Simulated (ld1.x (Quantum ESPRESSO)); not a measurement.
**tungsten (W) ultrasoft: all-electron and pseudo phase curves**

```
Element                 : tungsten (W)
Generator               : ld1.x (Quantum ESPRESSO) 7.5
Type                    : ultrasoft
Functional              : LDA (PZ)
Relativity              : fully relativistic
Frozen core             : [Kr] 4d10
Valence charge          : 28
Reference configuration : 4f14 5s2 5p6 5d4 6s2 6p0
Partial waves           : 5s (bound): rcut 1.35, rcutus 1.80 bohr; 6s (bound): rcut 1.35, rcutus 1.80 bohr; 5p (bound): rcut 1.90, rcutus 2.45 bohr; 6p (bound, empty): rcut 1.90, rcutus 2.45 bohr; 5d (bound): rcut 2.05, rcutus 2.80 bohr; 5d channel at 0.5 Ry: rcut 2.05, rcutus 2.80 bohr; 4f (bound): rcut 0.85, rcutus 1.00 bohr; 4f channel at -2.15 Ry: rcut 0.85, rcutus 1.00 bohr
Local potential         : all-electron potential smoothed inside 1.10 bohr (lloc = -2)
Core correction         : none
Augmentation charge     : PSQ, inside the norm-conserving radii
```

Open shells are filled in proportion to 2j + 1 (rel_dist='average').

The phase is arctan(r·u′/u) with u = r·R(r), unwrapped; energies in Ry, scanned from -8 to 5 Ry. A pole is an energy at which the radial function vanishes at the test radius. The pseudo phase is shifted by a multiple of π to meet the all-electron one at the reference energy, and phase errors are pseudo minus all-electron; the curves can meet again beyond the range given. Levels narrower than the energy grid can be missing from the lists of poles. n/a: not evaluated, since a narrow level or a reset projector energy made the automatic matching unsafe.

```tsv
channel	radius (bohr)	reference energy (Ry)	poles, all-electron	poles, pseudo	unbroken range about the reference energy with phases within 0.05 rad	phase error 1 Ry above the reference energy (rad)
s	3.05	-0.43	0.96	0.95, 3.70	n/a	n/a
p1/2	3.05	-0.14	-3.69, 1.93	-3.69, 1.83	below 2.8	-0.006
p3/2	3.05	-0.10	-2.95, 2.36	-2.94, -2.83, 1.88	-2.6 to 1.3	-0.048
d3/2	3.05	-0.38	-0.08, 4.44	-2.03, -0.08, 1.75	-0.6 to 1.0	-0.001
d5/2	3.05	-0.32	0.01, 4.56	-5.61, 0.01, 1.75	-4.8 to 1.0	-0.001
f5/2	3.05	-2.54	2.86	2.87	the whole range	+0.000
f7/2	3.05	-2.38	2.88	2.88	the whole range	-0.000
```

A Bessel basis up to 400 Ry misses an occupied level by 0.02 Ry, so cutoffs and ghosts were not judged. Its overlap operator is not positive definite in a basis up to 400 Ry (lowest eigenvalue p3/2 -0.42, d3/2 -2.08, d5/2 -0.91), so the file is unfit for use: the generalised eigenproblem breaks down once the basis is large enough, and its test numbers describe a broken file.

Phases in the p3/2 channel:

| E (Ry) | all-electron | pseudo |
| --- | --- | --- |
| -8.00 | 1.450 | 4.592 |
| -7.76 | 1.448 | 4.590 |
| -7.52 | 1.446 | 4.588 |
| -7.28 | 1.444 | 4.586 |
| -7.04 | 1.442 | 4.584 |
| -6.80 | 1.439 | 4.581 |
| -6.56 | 1.436 | 4.579 |
| -6.32 | 1.433 | 4.576 |
| -6.08 | 1.430 | 4.573 |
| -5.84 | 1.427 | 4.570 |
| -5.60 | 1.423 | 4.566 |
| -5.36 | 1.420 | 4.563 |
| -5.12 | 1.415 | 4.559 |
| -4.88 | 1.411 | 4.555 |
| -4.64 | 1.405 | 4.550 |
| -4.40 | 1.400 | 4.545 |
| -4.16 | 1.393 | 4.539 |
| -3.92 | 1.385 | 4.533 |
| -3.68 | 1.374 | 4.525 |
| -3.44 | 1.357 | 4.513 |
| -3.20 | 1.315 | 4.486 |
| -2.96 | -1.553 | 1.604 |
| -2.72 | -1.743 | -1.833 |
| -2.48 | -1.773 | -1.803 |
| -2.24 | -1.793 | -1.813 |
| -2.00 | -1.813 | -1.828 |
| -1.76 | -1.834 | -1.846 |
| -1.52 | -1.859 | -1.870 |
| -1.28 | -1.891 | -1.900 |
| -1.04 | -1.932 | -1.940 |
| -0.80 | -1.990 | -1.996 |
| -0.56 | -2.074 | -2.079 |
| -0.32 | -2.212 | -2.214 |
| -0.08 | -2.464 | -2.464 |
| 0.16 | -2.949 | -2.959 |
| 0.40 | -3.620 | -3.659 |
| 0.64 | -4.085 | -4.134 |
| 0.88 | -4.326 | -4.374 |
| 1.12 | -4.460 | -4.508 |
| 1.36 | -4.544 | -4.594 |
| 1.60 | -4.602 | -4.656 |
| 1.84 | -4.645 | -4.705 |
| 2.08 | -4.679 | -4.747 |
| 2.32 | -4.708 | -4.787 |
| 2.56 | -4.734 | -4.829 |
| 2.80 | -4.757 | -4.876 |
| 3.04 | -4.780 | -4.934 |
| 3.28 | -4.803 | -5.015 |
| 3.52 | -4.827 | -5.141 |
| 3.76 | -4.855 | -5.376 |
| 4.00 | -4.887 | -5.875 |
| 4.24 | -4.927 | -6.657 |
| 4.48 | -4.980 | -7.167 |
| 4.72 | -5.057 | -7.404 |
| 4.96 | -5.181 | -7.528 |

Run time: the calculation behind this took 3.4 s on one thread (processor not recorded).
